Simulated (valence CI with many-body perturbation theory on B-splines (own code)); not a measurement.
Hs⁵⁺: calculated level list

Computed by relativistic CI+MBPT: three valence electrons over a frozen Dirac-Fock core [Rn] 5f14, a basis of 7 s, 7 p, 8 d, 6 f, 4 g, 1 h functions for each j, with the one-electron correlation potential Σ1 (screened to all orders), the two-electron term Σ2, the three-electron term Σ3, Breit, model QED; selected single and double excitations, second order for the rest, scaled by the run's own slope (own B-spline code, finite nucleus).

No measured levels were compared; by estimate terms of the open shell hold to 2 to 4 % of their energy, and close levels can change places; different configurations can be misplaced against each other by 1,000 to 8,000 cm⁻¹. The list stops below the first excitations out of the core.

Levels 46 to 90 of 96, with energies above the lowest level, (6d3/2^3) J=3/2. "Leading %" is the weight of the configuration and term that name the level; weights of strongly mixed levels are sums over their largest components and can fall short. In the jj column 3d3/2^4 stands for four electrons in 3d with j = 3/2. Lifetimes count E1, E2, E3, M1 and M2 decay at the calculated energies, and are blank where another channel may lead or the interval is too uncertain; long ones can be off by a factor of two.

```tsv
No.	Configuration	Term	J	E (cm⁻¹)	Leading %	g	Leading jj	Lifetime
46	6d²7p	²D°	5/2	149740	25	1.102	6d3/2 6d5/2 7p1/2 (91 %)	254 ps
47	6d²7p	²F°	7/2	152550	36	1.176	6d3/2 6d5/2 7p1/2 (84 %)	239 ps
48	6d²7p	⁴D°	3/2	153610	44	1.297	6d3/2 6d5/2 7p1/2 (94 %)	248 ps
49	6d7s7p	⁴F°	3/2	166430	51	0.781	6d3/2 7s 7p1/2 (74 %)	541 ps
50	6d²7p	²F°	7/2	168530	32	1.152	6d5/2^2 7p1/2 (86 %)	236 ps
51	6d²7p	⁴D°	5/2	169110	16	1.083	6d5/2^2 7p1/2 (35 %)	289 ps
52	6d²7p	²H°	9/2	170390	32	1.092	6d5/2^2 7p1/2 (88 %)	282 ps
53	6d²7p	⁴D°	1/2	171330	44	0.290	6d3/2^2 7p3/2 (63 %)	190 ps
54	6d7s7p	⁴F°	3/2	172200	23	1.089	6d5/2^2 7p1/2 (56 %)	222 ps
55	6d²7p	⁴F°	3/2	172750	36	0.920	6d3/2^2 7p3/2 (77 %)	101 ps
56	6d²7p	²F°	5/2	174060	47	1.025	6d3/2^2 7p3/2 (56 %)	127 ps
57	6d²7p	²G°	7/2	174440	38	1.032	6d3/2^2 7p3/2 (93 %)	105 ps
58	6d7s7p	⁴F°	5/2	178320	38	1.045	6d3/2 7s 7p1/2 (50 %)	179 ps
59	6d7s7p	⁴D°	1/2	179190	37	0.284	6d3/2 7s 7p1/2 (51 %)	94.9 ps
60	6d7s7p	⁴D°	3/2	179670	34	1.287	6d3/2 7s 7p1/2 (68 %)	196 ps
61	6d²7p	⁴D°	3/2	190270	30	1.356	6d3/2^2 7p3/2 (74 %)	99.3 ps
62	6d²7p	²P°	1/2	190320	68	0.631	6d5/2^2 7p1/2 (74 %)	179 ps
63	6d7s7p	⁴P°	5/2	191800	27	1.301	6d5/2 7s 7p1/2 (68 %)	302 ps
64	6d²7p	⁴G°	9/2	192100	56	1.185	6d3/2 6d5/2 7p3/2 (96 %)	139 ps
65	6d²7p	⁴F°	7/2	192360	41	1.148	6d3/2 6d5/2 7p3/2 (87 %)	135 ps
66	6d²7p	²F°	5/2	193650	31	1.172	6d3/2 6d5/2 7p3/2 (79 %)	107 ps
67	6d²7p	⁴D°	3/2	194620	39	1.115	6d3/2 6d5/2 7p3/2 (81 %)	120 ps
68	6d²7p	⁴D°	7/2	197710	38	1.206	6d3/2 6d5/2 7p3/2 (85 %)	101 ps
69	6d7s7p	⁴F°	7/2	198270	30	1.191	6d5/2 7s 7p1/2 (62 %)	198 ps
70	6d²7p	²S°	1/2	198410	33	1.379	6d3/2 6d5/2 7p3/2 (90 %)	114 ps
71	6d²7p	²P°	3/2	201030	29	1.296	6d3/2 6d5/2 7p3/2 (78 %)	105 ps
72	6d²7p	⁴G°	11/2	201290	62	1.205	6d3/2 6d5/2 7p3/2 (80 %)	173 ps
73	6d²7p	²D°	5/2	202110	61	1.198	6d3/2 6d5/2 7p3/2 (80 %)	113 ps
74	6d²7p	²G°	9/2	202860	66	1.113	6d3/2 6d5/2 7p3/2 (94 %)	84.1 ps
75	6d²7p	⁴D°	5/2	204060	31	1.249	6d3/2 6d5/2 7p3/2 (65 %)	140 ps
76	6d²7p	²F°	7/2	204580	32	1.210	6d3/2 6d5/2 7p3/2 (74 %)	91.0 ps
77	6d²7p	²D°	5/2	204780	16	1.190	6d3/2 6d5/2 7p3/2 (59 %)	150 ps
78	6d²7p	²D°	3/2	205730	41	1.072	6d3/2 6d5/2 7p3/2 (82 %)	119 ps
79	6d²7p	²P°	1/2	207050	50	1.093	6d3/2 6d5/2 7p3/2 (83 %)	150 ps
80	6d7s7p	²D°	3/2	209570	28	1.041	6d5/2 7s 7p1/2 (60 %)	135 ps
81	6d7s7p	²F°	5/2	210480	26	1.068	6d3/2 6d5/2 7p3/2 (44 %)	115 ps
82	6d²7p	²G°	9/2	217490	47	1.171	6d5/2^2 7p3/2 (94 %)	111 ps
83	6d²7p	²H°	11/2	219640	62	1.158	6d5/2^2 7p3/2 (80 %)	159 ps
84	6d²7p	⁴D°	7/2	220550	42	1.257	6d5/2^2 7p3/2 (81 %)	106 ps
85	6d²7p	⁴P°	5/2	220890	25	1.224	6d5/2^2 7p3/2 (61 %)	147 ps
86	6d²7p	²F°	7/2	221990	45	1.165	6d5/2^2 7p3/2 (82 %)	125 ps
87	6d²7p	²P°	1/2	223740	68	0.944	6d5/2^2 7p3/2 (82 %)	83.0 ps
88	6d²7p	²F°	5/2	224110	29	1.132	6d3/2 7s 7p3/2 (43 %)	139 ps
89	6d²7p	²P°	3/2	224530	30	1.270	6d5/2^2 7p3/2 (64 %)	135 ps
90	6d7s7p	⁴D°	3/2	226830	34	1.301	6d3/2 7s 7p3/2 (77 %)	128 ps
```

Where two levels of one J and parity lie close, their mixing, g and order are uncertain.

Time and hardware: the run behind this took 1.7 min of wall time on one thread of Intel Xeon at 2.3 GHz. The host was shared with other jobs.
